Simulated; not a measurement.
Input (RPA@PBE/cc-pVQZ):

Input:
```yaml
crystal:
  periodic: [false, false, false]
  atoms:
    - {symbol: C, position_ang: [1.96912325, -0.03377675, -0.12648979]}
    - {symbol: C, position_ang: [0.81105554, -0.26550758, 0.08309716]}
    - {symbol: C, position_ang: [-0.55304095, -0.56051566, 0.35014958]}
    - {symbol: O, position_ang: [-1.41501233, 0.60208093, -0.31443698]}
    - {symbol: H, position_ang: [3.00127502, 0.16506653, -0.31263349]}
    - {symbol: H, position_ang: [-0.82389562, -0.53569568, 1.40381369]}
    - {symbol: H, position_ang: [-0.94333264, -1.43526246, -0.16407876]}
    - {symbol: H, position_ang: [-0.95157021, 1.46230547, -0.28268748]}
    - {symbol: H, position_ang: [-2.32520489, 0.68573853, 0.03054012]}
basis:
  gaussian:
    orbitals: cc-pVQZ
hamiltonian:
  xc: pbe
total_charge: 1
magnetization: {spin_polarized: false}
correlation: {method: rpa, electrons: outside_noble_gas}
```

Output:

```
Functional definition: PBE
integrals: 1.75 GiB planned
2176 factors; integrals over basis functions are off by at most 1.1e-3 eV
mean field: 3.07 GiB planned
mean field evaluation 1: about -5207.9276 eV, gradient 9.3e1 eV
mean field evaluation 2: about -5207.9241 eV, gradient 9.3e1 eV
mean field evaluation 4: about -5221.0617 eV, gradient 3.9e1 eV
mean field evaluation 8: about -5224.9436 eV, gradient 5.4e-1 eV
mean field evaluation 16: about -5224.9434 eV, gradient 1.4e-4 eV
mean field -5224.94344643 eV, -192.0131300623 hartree, gradient 5.0e-6 eV, S^2 0.000000; 0 other end points of the search recorded, 0 dependent functions left out
4 core orbitals not correlated
reference -5198.98405026 eV, -191.0591398490 hartree; 11, 11 occupied and 355, 355 virtual orbitals, 2176 factors
Total energy: -5232.24155479 eV, -192.2813305978 hartree
```
